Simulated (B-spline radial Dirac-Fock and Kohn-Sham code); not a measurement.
**X-ray scattering factor of Th¹⁷⁺**

System: the Th¹⁷⁺ ion in the configuration [Xe] 4f14 5d5.

Input file task.json (cfg lists n, l and occupation; rrms is the nuclear radius in fm):

```json
{"items": [{
  "Z": 90,
  "q": 17,
  "cfg": [[1, 0, 2], [2, 0, 2], [2, 1, 6], [3, 0, 2], [3, 1, 6], [3, 2, 10], [4, 0, 2], [4, 1, 6], [4, 2, 10], [4, 3, 14], [5, 0, 2], [5, 1, 6], [5, 2, 5]],
  "A": 232,
  "rrms": 5.7848,
  "do": ["scatter"],
  "s": [0.0, 0.04, 0.05, 0.06, 0.07, 0.09, 0.11, 0.14, 0.17, 0.21, 0.26, 0.32, 0.39, 0.48, 0.59, 0.73, 0.9, 1.11, 1.37, 1.69, 2.08, 2.56, 3.15],
  "pz": [0, 0.1, 0.2, 0.3, 0.4, 0.5, 0.6, 0.8, 1.0, 1.2, 1.4, 1.6, 1.8, 2.0, 2.5, 3.0, 4.0, 5.0, 7.0, 10.0, 15.0, 20.0, 30.0, 40.0, 60.0, 100.0],
  "hv_scatter": [1000, 5000, 8047.8, 10000, 17479.3, 30000, 50000, 200000]
}]}
```

Run with: `python xray_run.py task.json out`

Model: configuration-average Dirac-Fock orbitals. Program: a radial atomic solver. f₀ is the Fourier transform of the spherical electron density, S the Waller-Hartree incoherent function, and s = sin θ/λ.

| s (Å⁻¹) | f₀ | S |
| --- | --- | --- |
| 0 | 73.000 | 0.000 |
| 0.04 | 72.834 | 0.142 |
| 0.05 | 72.741 | 0.221 |
| 0.06 | 72.627 | 0.317 |
| 0.07 | 72.493 | 0.429 |
| 0.09 | 72.167 | 0.703 |
| 0.11 | 71.763 | 1.038 |
| 0.14 | 71.018 | 1.645 |
| 0.17 | 70.118 | 2.362 |
| 0.21 | 68.700 | 3.458 |
| 0.26 | 66.629 | 4.990 |
| 0.32 | 63.810 | 6.962 |
| 0.39 | 60.236 | 9.318 |
| 0.48 | 55.497 | 12.300 |
| 0.59 | 49.923 | 15.794 |
| 0.73 | 43.665 | 19.978 |
| 0.9 | 37.485 | 24.552 |
| 1.11 | 31.511 | 29.267 |
| 1.37 | 25.738 | 33.997 |
| 1.69 | 20.492 | 38.946 |
| 2.08 | 16.480 | 44.190 |
| 2.56 | 13.744 | 49.572 |
| 3.15 | 11.393 | 54.458 |

f₀ starts at the number of electrons, 73, and has fallen to half at s ≈ 0.93 Å⁻¹. The sum of ⟨r²⟩ over the electrons is 14.13 bohr².

Values without a named source are computed, but for edge energies of neutral atoms, which are taken from tables.
